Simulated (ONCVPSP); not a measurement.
## magnesium (Mg) ONCV: all-electron and pseudo phase curves

* Element: magnesium
* Generator: ONCVPSP 4.0.1
* Type: optimised norm-conserving Vanderbilt (ONCV)
* Functional: PBE
* Relativity: scalar-relativistic
* Frozen core: [Ne]
* Valence charge: 2
* Reference configuration: 3s1 (charge +1)
* Partial waves: 3s: rc 2.65 bohr, ncon 5, nbas 8, qcut 3.1 1/bohr, 1 projector; p scattering state at 0.37 Ha: rc 2.10 bohr, ncon 4, nbas 7, qcut 4.4 1/bohr, 3 projectors, debl 0.9 Ha
* Local potential: polynomial inside 2.10 bohr (lpopt 5, dvloc0 1 Ha)
* Core correction: Teter function, fcfact 4.5, rcfact 1.25

In the p channel the program set the typed energies aside and used 0.050, 0.950, 1.850 Ha.

The phase is arctan(r·R′/R) of the radial function R(r), unwrapped; energies in Ha, scanned from -2 to 5 Ha. A pole is an energy at which the radial function vanishes at the test radius. The pseudo phase is shifted by a multiple of π to meet the all-electron one at the reference energy, and phase errors are pseudo minus all-electron; the curves can meet again beyond the range given. Levels narrower than the energy grid can be missing from the lists of poles.

Question: For each channel, where are the poles, and over which energies does the pseudopotential scatter like the atom?

Answer:

| channel | radius (bohr) | reference energy (Ha) | poles, all-electron | poles, pseudo | unbroken range about the reference energy with phases within 0.05 rad | phase error 1 Ha above the reference energy (rad) |
| --- | --- | --- | --- | --- | --- | --- |
| s | 2.68 | -0.42 | 0.31, 3.73 | 0.27, 1.91, 4.84 | below 0.6 | -0.043 |
| p | 2.14 | 0.05 | 1.66 | -1.35, 1.66 | -1.2 to 3.5 | +0.000 |

Note: ghosts flagged at negative energy: p at -37.0 eV (a further GHOST(-) flag falls on a real empty level of the atom); GHOST(+) flags only above 600 eV. A true bound ghost makes a file unfit for plane-wave use.

Phases in the p channel:

```
E (Ha)  all-electron  pseudo
 -1.98         1.424   4.348
 -1.62         1.210   4.256
 -1.26         1.096   1.177
 -0.90         0.913   0.923
 -0.54         0.522   0.524
 -0.18        -0.283  -0.283
  0.18        -0.957  -0.957
  0.54        -1.255  -1.255
  0.90        -1.404  -1.404
  1.26        -1.496  -1.496
  1.62        -1.565  -1.565
  1.98        -1.625  -1.625
  2.34        -1.689  -1.689
  2.70        -1.771  -1.770
  3.06        -1.907  -1.903
  3.42        -2.226  -2.203
  3.78        -3.222  -3.104
  4.14        -4.108  -4.033
  4.50        -4.383  -4.339
  4.86        -4.500  -4.466
```

The ONCVPSP run behind this took 3.2 s of wall time on one thread (processor not recorded).
